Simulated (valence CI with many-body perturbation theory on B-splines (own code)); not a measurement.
E1 transitions of Rf II

Level of theory: valence CI with perturbative core correlation (CI+MBPT): three valence electrons over a frozen Dirac-Fock core [Rn] 5f14, a basis of 7 s, 7 p, 8 d, 6 f, 4 g, 1 h functions for each j, with the one-electron correlation potential Σ1 (screened to all orders), the two-electron term Σ2, the three-electron term Σ3, Breit, model QED; selected single and double excitations, second order for the rest, scaled by the run's own slope (own B-spline code, finite nucleus).

For open d shells near neutrality this method errs by about 400 cm⁻¹ on average, and by 1,000 to 3,000 in the worst levels.

Lines 201 to 250 of 590 in falling wavelength, among levels below 89698 cm⁻¹, chosen from the strongest by gf and those to the six lowest levels. Wavelengths and rates use the calculated energies, so an error of 400 cm⁻¹ moves a line at 314.3 nm by 1.3 % and its rate by three times that or more. Electric multipoles are in the length gauge, E1 and E2 with the static RPA response of the core. Weak lines are less certain than strong ones. Lines between different terms over intervals too small for the method are left out, as are lines whose strength nearly cancels. Where a level lies close to another of its J and parity, the split of strength between their lines is uncertain. The highest levels of a list are the least certain.

Names give the largest LS component (configuration and term), which can be under half, so a name can repeat, a term be missing and a line seem to break the LS rules; names also repeat where a configuration has a term twice. Letters in brackets count levels of one name in rising energy.

| λ vac (nm) | Upper | Lower | A (s⁻¹) | log gf | Branch % |
| --- | --- | --- | --- | --- | --- |
| 314.3 | 6d2 7p 4G°_9/2 [a] | 6d2 7s 2G_7/2 | 2.43e+07 | -0.44 | 9.3 |
| 314.1 | 6d2 7p 4G°_5/2 | 6d2 7s 4F_7/2 | 1.60e+07 | -0.85 | 8.3 |
| 313.9 | 6d 7s 7d 4S_3/2 | 6d 7s 7p 4P°_5/2 [b] | 2.37e+07 | -0.85 | 4.5 |
| 313.5 | 6d 7s 7p 4F°_5/2 | 6d 7s2 2D_3/2 | 3.75e+07 | -0.48 | 76.3 |
| 312.5 | 7s2 8s 2S_1/2 | 7s2 7p 2P°_3/2 [a] | 2.07e+08 | -0.22 | 43.6 |
| 309.9 | 6d 7p2 4F_3/2 | 6d2 7p 4G°_5/2 | 7.97e+07 | -0.34 | 7.9 |
| 307.9 | 6d 7s 7p 4P°_5/2 [a] | 6d 7s2 2D_5/2 | 1.54e+07 | -0.88 | 32.2 |
| 307.2 | 6d2 7p 4F°_3/2 | 6d2 7s 2F_5/2 | 3.71e+07 | -0.68 | 4.2 |
| 306.3 | 7s 7p2 4P_3/2 | 7s2 7p 2P°_3/2 [b] | 2.83e+07 | -0.80 | 12.8 |
| 306.3 | 6d 7s 7p 4P°_3/2 | 6d2 7s 4F_5/2 | 4.25e+07 | -0.62 | 20.9 |
| 305.3 | 6d2 7p 4D°_7/2 [a] | 6d2 7s 2F_7/2 | 4.95e+07 | -0.26 | 10.5 |
| 303.9 | 6d 7p2 4F_5/2 | 6d2 7p 4G°_7/2 | 4.80e+07 | -0.40 | 4.9 |
| 303.4 | 6d 7s 7p 4D°_5/2 | 6d2 7s 4F_3/2 | 1.27e+07 | -0.98 | 8.2 |
| 302.7 | 7s2 7p 2P°_3/2 [b] | 6d 7s2 2D_5/2 | 4.24e+07 | -0.63 | 31.7 |
| 302.6 | 6d 7s 7p 4D°_7/2 | 6d2 7s 4F_5/2 | 4.14e+06 | -1.34 | 5.2 |
| 301.4 | 6d2 8s 4F_3/2 | 6d 7s 7p 2F°_5/2 [b] | 5.43e+07 | -0.53 | 13.3 |
| 301.2 | 7s 7p2 4P_3/2 | 6d 7s 7p 4P°_5/2 [a] | 1.26e+08 | -0.17 | 56.5 |
| 300.1 | 6d2 7p 2D°_5/2 [d] | 6d3 2G_7/2 | 2.70e+07 | -0.66 | 5.4 |
| 299.9 | 6d 7s 7p 4F°_9/2 | 6d2 7s 4F_7/2 | 6.42e+06 | -1.06 | 13.1 |
| 299.8 | 6d 7s 7d 4G_5/2 [b] | 6d 7s 7p 2D°_3/2 [b] | 4.15e+07 | -0.47 | 8.6 |
| 299.1 | 7s2 7p 2P°_3/2 [a] | 6d 7s2 2D_3/2 | 3.33e+06 | -1.75 | 8.2 |
| 299.1 | 6d 7s 7d 4D_3/2 [a] | 6d 7s 7p 2D°_3/2 [b] | 3.11e+07 | -0.78 | 5.4 |
| 297.6 | 6d2 7p 4D°_1/2 [a] | 6d2 7s 2D_3/2 | 6.96e+07 | -0.73 | 15.2 |
| 297.6 | 6d 7s 7d 4G_7/2 | 6d2 7p 4G°_5/2 | 2.61e+07 | -0.56 | 5.6 |
| 297.0 | 6d 7s 8s 4D_5/2 | 6d 7s 7p 4F°_7/2 | 1.94e+07 | -0.81 | 4.2 |
| 296.4 | 6d2 7p 4D°_3/2 [a] | 6d2 7s 2P_1/2 | 3.10e+07 | -0.79 | 6.9 |
| 294.8 | 6d 7s 8p 4F°_5/2 | 6d3 2G_7/2 | 1.70e+07 | -0.88 | 5.3 |
| 294.3 | 6d 7s 7p 4F°_7/2 | 6d 7s2 2D_5/2 | 2.40e+07 | -0.60 | 53.3 |
| 293.7 | 6d 7s 7d 4D_1/2 | 6d 7s 7p 4P°_1/2 | 5.50e+07 | -0.85 | 8.5 |
| 293.1 | 6d2 7p 2D°_5/2 [a] | 6d2 7s 4P_5/2 | 1.68e+07 | -0.89 | 4.3 |
| 289.3 | 7s2 7d 2D_5/2 [a] | 6d 7s 7p 4F°_7/2 | 9.21e+07 | -0.16 | 43.6 |
| 287.7 | 6d 7s 7p 2D°_3/2 [b] | 6d2 7s 4F_5/2 | 3.88e+07 | -0.72 | 6.4 |
| 287.5 | 6d 7s 7d 4D_5/2 | 6d 7s 7p 2D°_3/2 [b] | 3.84e+07 | -0.54 | 9.1 |
| 285.6 | 6d 7s 7d 4D_3/2 [a] | 6d 7s 7p 4P°_1/2 | 5.85e+07 | -0.54 | 10.1 |
| 284.3 | 6d 7s 7d 2G_7/2 [a] | 6d 7s 7p 4D°_7/2 | 6.14e+07 | -0.23 | 12.2 |
| 284.2 | 6d 7s 7p 4P°_1/2 | 6d2 7s 4F_3/2 | 8.56e+06 | -1.68 | 13.1 |
| 282.7 | 6d2 7p 4G°_5/2 | 6d2 7s 4F_5/2 | 4.26e+07 | -0.51 | 22.2 |
| 281.9 | 6d 7s 7d 4G_5/2 [b] | 6d 7s 7p 4P°_3/2 | 6.43e+07 | -0.34 | 13.3 |
| 281.6 | 7s2 7d 2D_5/2 [a] | 7s2 7p 2P°_3/2 [b] | 2.11e+07 | -0.82 | 10.0 |
| 281.3 | 6d2 7p 4D°_7/2 [a] | 6d2 7s 2G_9/2 | 3.39e+07 | -0.49 | 7.2 |
| 280.8 | 7s 7p2 2D_3/2 | 6d 7s 7p 2D°_3/2 [a] | 4.91e+07 | -0.63 | 4.7 |
| 280.8 | 6d2 7p 4D°_1/2 [b] | 6d2 7s 2D_3/2 | 9.26e+07 | -0.66 | 27.2 |
| 277.6 | 6d 7s 8s 4D_1/2 | 6d 7s 7p 4D°_1/2 | 5.90e+07 | -0.87 | 12.0 |
| 277.2 | 6d 7s 8s 2D_5/2 [b] | 6d 7s 7p 4P°_3/2 | 5.48e+07 | -0.42 | 14.2 |
| 276.5 | 6d 7s 7d 4F_3/2 | 6d 7s 7p 4P°_1/2 | 3.96e+07 | -0.74 | 7.5 |
| 275.3 | 6d2 7p 4G°_7/2 | 6d2 7s 4F_7/2 | 7.08e+07 | -0.19 | 24.1 |
| 275.2 | 6d 7s 7p 2F°_5/2 [b] | 6d2 7s 4F_7/2 | 4.40e+06 | -1.52 | 0.6 |
| 275.0 | 6d 7s 7d 4S_3/2 | 6d 7s 7p 2D°_3/2 [b] | 6.98e+07 | -0.50 | 13.3 |
| 274.4 | 6d2 7p 4D°_3/2 [a] | 6d2 7s 2F_5/2 | 4.93e+07 | -0.65 | 10.9 |
| 274.1 | 6d 7s 8s 4D_3/2 | 6d 7s 7p 4D°_1/2 | 5.18e+07 | -0.63 | 10.8 |

Time and hardware: the run behind this took 2.4 min on one thread of Intel Xeon at 2.3 GHz. The host was shared with other jobs, which can slow a run.
